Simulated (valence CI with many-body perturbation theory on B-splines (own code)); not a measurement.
# Lv111+: calculated level list

Calculated by relativistic CI+MBPT: three valence electrons over a frozen Dirac-Fock core [He], radial functions for each j: 11 s, 11 p, 10 d, 8 f, 5 g, 2 h, with the one-electron correlation potential Σ1, the two-electron term Σ2, the three-electron term Σ3, Breit, model QED; selected CI, second order for the rest, scaled by the run's own slope (own B-spline code, finite nucleus).

No measured spectrum was set against this ion. As an estimate, large intervals hold to a few tenths of a per cent, small ones and those within an open d or f shell to about a per cent. The start configuration was taken from a lighter ion of the sequence.

Levels 91 to 135 of 224, with energies above the lowest level, (2s^2 2p1/2) J=1/2. "Leading %" is the weight of the configuration and term that name the level; weights of strongly mixed levels are sums over their largest components and can fall short. In the jj column 3d3/2^4 stands for four electrons in 3d with j = 3/2.

| No. | Configuration | Term | J | E (× 10³ cm⁻¹) | Leading % | Leading jj | Second component |
| --- | --- | --- | --- | --- | --- | --- | --- |
| 91 | 2s 2p 3p | 2D | 3/2 | 397500 | 56 | 2s 2p3/2 3p1/2 (94 %) | 18 % 2s 2p 3p 4D |
| 92 | 2p2 3s | 4P | 3/2 | 398300 | 88 | 2p1/2 2p3/2 3s (98 %) | 6 % 2p2 3s 2D |
| 93 | 2p2 3s | 2D | 5/2 | 398350 | 65 | 2p1/2 2p3/2 3s (98 %) | 33 % 2p2 3s 4P |
| 94 | 2p2 3s | 2P | 1/2 | 398510 | 61 | 2p1/2 2p3/2 3s (92 %) | 31 % 2p2 3s 4P |
| 95 | 2p2 3s | 2D | 3/2 | 398520 | 59 | 2p1/2 2p3/2 3s (95 %) | 36 % 2p2 3s 2P |
| 96 | 2p2 3p | 4P° | 1/2 | 398730 | 50 | 2p1/2 2p3/2 3p1/2 (100 %) | 28 % 2p2 3p 4D° |
| 97 | 2p2 3p | 4D° | 3/2 | 398730 | 51 | 2p1/2 2p3/2 3p1/2 (100 %) | 24 % 2p2 3p 2D° |
| 98 | 2p2 3p | 2F° | 5/2 | 398740 | 52 | 2p1/2 2p3/2 3p1/2 (100 %) | 30 % 2p2 3p 2D° |
| 99 | 2p2 3p | 2P° | 3/2 | 400000 | 44 | 2p1/2 2p3/2 3p1/2 (98 %) | 22 % 2p2 3p 2D° |
| 100 | 2s2 5s | 2S | 1/2 | 412190 | 97 | 2s^2 5s (97 %) |  |
| 101 | 2s2 5p | 2P° | 1/2 | 412370 | 97 | 2s^2 5p1/2 (97 %) |  |
| 102 | 2s 2p 5s | 4P° | 1/2 | 413840 | 77 | 2s 2p1/2 5s (100 %) | 23 % 2s 2p 5s 2P° |
| 103 | 2s 2p 5p | 4D | 1/2 | 413970 | 66 | 2s 2p1/2 5p1/2 (100 %) | 21 % 2s 2p 5p 2P |
| 104 | 2s 2p 5s | 4P° | 3/2 | 414100 | 56 | 2s 2p1/2 5s (100 %) | 44 % 2s 2p 5s 2P° |
| 105 | 2s 2p 5s | 2P° | 1/2 | 414180 | 88 | 2s 2p1/2 5s (100 %) | 12 % 2s 2p 5s 4P° |
| 106 | 2s 2p 5p | 4D | 3/2 | 414230 | 38 | 2s 2p1/2 5p1/2 (100 %) | 37 % 2s 2p 5p 2D |
| 107 | 2s 2p 5p | 4P | 1/2 | 414350 | 40 | 2s 2p1/2 5p1/2 (100 %) | 30 % 2s 2p 5p 2S |
| 108 | 2p2 5s | 4P | 1/2 | 417850 | 43 | 2p1/2^2 5s (97 %) | 32 % 2p2 5s 2S |
| 109 | 2p2 5p | 2P° | 1/2 | 417960 | 48 | 2p1/2^2 5p1/2 (97 %) | 36 % 2p2 5p 4D° |
| 110 | 2s2 5p | 2P° | 3/2 | 419230 | 97 | 2s^2 5p3/2 (97 %) |  |
| 111 | 2s2 5d | 2D | 3/2 | 419360 | 97 | 2s^2 5d3/2 (97 %) |  |
| 112 | 2s2 5d | 2D | 5/2 | 420800 | 96 | 2s^2 5d5/2 (96 %) |  |
| 113 | 2s2 5f | 2F° | 5/2 | 420860 | 97 | 2s^2 5f5/2 (97 %) |  |
| 114 | 2s 2p 5p | 4P | 3/2 | 420860 | 30 | 2s 2p1/2 5p3/2 (100 %) | 27 % 2s 2p 5p 4D |
| 115 | 2s 2p 5d | 4F° | 3/2 | 420970 | 55 | 2s 2p1/2 5d3/2 (100 %) | 16 % 2s 2p 5d 2D° |
| 116 | 2s 2p 5p | 2D | 5/2 | 421150 | 44 | 2s 2p1/2 5p3/2 (100 %) | 39 % 2s 2p 5p 4D |
| 117 | 2s 2p 5p | 2D | 3/2 | 421150 | 38 | 2s 2p1/2 5p3/2 (100 %) | 27 % 2s 2p 5p 2P |
| 118 | 2s 2p 5p | 2P | 1/2 | 421160 | 45 | 2s 2p1/2 5p3/2 (100 %) | 22 % 2s 2p 5p 2S |
| 119 | 2s 2p 5d | 2F° | 5/2 | 421240 | 40 | 2s 2p1/2 5d3/2 (100 %) | 34 % 2s 2p 5d 4F° |
| 120 | 2s 2p 5d | 2D° | 3/2 | 421270 | 29 | 2s 2p1/2 5d3/2 (100 %) | 21 % 2s 2p 5d 2P° |
| 121 | 2s 2p 5d | 4D° | 1/2 | 421280 | 50 | 2s 2p1/2 5d3/2 (100 %) | 44 % 2s 2p 5d 2P° |
| 122 | 2s2 5f | 2F° | 7/2 | 421520 | 97 | 2s^2 5f7/2 (97 %) |  |
| 123 | 2s2 5g | 2G | 7/2 | 421520 | 97 | 2s^2 5g7/2 (97 %) |  |
| 124 | 2s2 5g | 2G | 9/2 | 421900 | 97 | 2s^2 5g9/2 (97 %) |  |
| 125 | 2s 2p 5d | 4D° | 5/2 | 422420 | 27 | 2s 2p1/2 5d5/2 (100 %) | 23 % 2s 2p 5d 2F° |
| 126 | 2s 2p 5f | 4G | 5/2 | 422460 | 42 | 2s 2p1/2 5f5/2 (100 %) | 19 % 2s 2p 5f 2D |
| 127 | 2s 2p 5d | 2F° | 7/2 | 422700 | 44 | 2s 2p1/2 5d5/2 (100 %) | 34 % 2s 2p 5d 4F° |
| 128 | 2s 2p 5d | 2F° | 5/2 | 422710 | 32 | 2s 2p1/2 5d5/2 (100 %) | 30 % 2s 2p 5d 2D° |
| 129 | 2s 2p 5d | 2P° | 3/2 | 422720 | 40 | 2s 2p1/2 5d5/2 (100 %) | 28 % 2s 2p 5d 2D° |
| 130 | 2s 2p 5f | 2G | 7/2 | 422740 | 42 | 2s 2p1/2 5f5/2 (100 %) | 31 % 2s 2p 5f 4G |
| 131 | 2s 2p 5f | 4G | 5/2 | 422750 | 32 | 2s 2p1/2 5f5/2 (100 %) | 31 % 2s 2p 5f 2F |
| 132 | 2s 2p 5f | 4F | 3/2 | 422760 | 45 | 2s 2p1/2 5f5/2 (100 %) | 44 % 2s 2p 5f 2D |
| 133 | 2s 2p 5f | 4F | 7/2 | 423120 | 25 | 2s 2p1/2 5f7/2 (100 %) | 25 % 2s 2p 5f 4D |
| 134 | 2s 2p 5g | 4H° | 7/2 | 423120 | 41 | 2s 2p1/2 5g7/2 (100 %) | 19 % 2s 2p 5g 4G° |
| 135 | 2s 2p 5f | 2G | 9/2 | 423400 | 44 | 2s 2p1/2 5f7/2 (100 %) | 31 % 2s 2p 5f 4G |

The run behind this took 2.7 min on one thread of Intel Xeon Platinum 8259CL (Skylake/Cascade Lake). The host was shared with other jobs.
